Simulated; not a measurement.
All-electron atom: Ds in [Rn] 5f14 6d9 7s1 (a chosen configuration; the ground configuration is not known).

Calculated with a radial shooting solver on a logarithmic mesh with Libxc functionals: scalar-relativistic Kohn-Sham, PBE, spin-polarised, spherical densities, finite nucleus; open shells are filled with parallel spins first (spin-orbit coupling, left out, can overturn this in heavy ions); Fermi nuclear charge, rms radius 6.05 fm (estimated from 0.836 A^(1/3) + 0.57 fm).

Energy parts (eV):
part                       energy
total                 -1215650.01
kinetic                1583843.18
electron-nucleus      -3217592.71
Hartree                 436039.03
exchange-correlation    -17939.51

Orbitals (lengths in bohr, moments of r in powers of bohr; r(max) is where P^2 peaks):
| orbital | occ. | eigenvalue (eV) | <1/r> | <r> | r(max) |
|---|---|---|---|---|---|
| 1s up | 1 | -182918.3 | 178.5 | 0.01016 | 0.005536 |
| 1s down | 1 | -182918.3 | 178.5 | 0.01016 | 0.005536 |
| 2s up | 1 | -36898.03 | 42.17 | 0.04262 | 0.03555 |
| 2s down | 1 | -36897.99 | 42.17 | 0.04262 | 0.03555 |
| 2p up | 3 | -28088.05 | 30.60 | 0.04255 | 0.03264 |
| 2p down | 3 | -28088.02 | 30.60 | 0.04255 | 0.03264 |
| 3s up | 1 | -9832.149 | 15.10 | 0.1111 | 0.1026 |
| 3s down | 1 | -9832.131 | 15.10 | 0.1111 | 0.1026 |
| 3p up | 3 | -7474.987 | 11.96 | 0.1202 | 0.1106 |
| 3p down | 3 | -7474.970 | 11.96 | 0.1202 | 0.1106 |
| 3d up | 5 | -5985.794 | 10.80 | 0.1107 | 0.09151 |
| 3d down | 5 | -5985.767 | 10.80 | 0.1107 | 0.09151 |
| 4s up | 1 | -2772.247 | 6.607 | 0.2371 | 0.2274 |
| 4s down | 1 | -2772.214 | 6.607 | 0.2371 | 0.2274 |
| 4p up | 3 | -2008.889 | 5.424 | 0.2647 | 0.2531 |
| 4p down | 3 | -2008.857 | 5.424 | 0.2647 | 0.2531 |
| 4d up | 5 | -1441.914 | 4.858 | 0.2733 | 0.2558 |
| 4d down | 5 | -1441.877 | 4.858 | 0.2733 | 0.2558 |
| 4f up | 7 | -907.4061 | 4.503 | 0.2601 | 0.2160 |
| 4f down | 7 | -907.3706 | 4.503 | 0.2601 | 0.2160 |
| 5s up | 1 | -699.5643 | 3.119 | 0.4699 | 0.4546 |
| 5s down | 1 | -699.4930 | 3.119 | 0.4699 | 0.4546 |
| 5p up | 3 | -447.2075 | 2.567 | 0.5419 | 0.5186 |
| 5p down | 3 | -447.1416 | 2.567 | 0.5419 | 0.5186 |
| 5d up | 5 | -242.9108 | 2.186 | 0.6137 | 0.5714 |
| 5d down | 5 | -242.8393 | 2.186 | 0.6136 | 0.5714 |
| 5f up | 7 | -55.7218 | 1.729 | 0.7523 | 0.6395 |
| 5f down | 7 | -55.5927 | 1.730 | 0.7514 | 0.6394 |
| 6s up | 1 | -118.1140 | 1.395 | 0.9753 | 0.9110 |
| 6s down | 1 | -117.8676 | 1.397 | 0.9742 | 0.9106 |
| 6p up | 3 | -52.8829 | 1.065 | 1.231 | 1.110 |
| 6p down | 3 | -52.3854 | 1.068 | 1.227 | 1.108 |
| 6d up | 5 | -6.1068 | 0.6720 | 1.942 | 1.498 |
| 6d down | 4 | -5.1892 | 0.6750 | 1.943 | 1.488 |
| 7s up | 1 | -8.4154 | 0.4811 | 2.635 | 2.221 |
| 7s down | 0 | -7.3895 | 0.4751 | 2.677 | 2.224 |

The highest occupied level is 6d down at -5.189 eV. The configuration is held as typed, so some empty levels lie below it. Summed over all electrons, <r^2> = 79.50 bohr^2, which gives a Langevin (diamagnetic) susceptibility term of -63 x 10^-6 cm^3/mol. The electron density at the nucleus is 3.363e+07 e/bohr^3 (large components only).

Time and hardware: the calculation behind this took 0.31 s on one thread (processor not recorded).
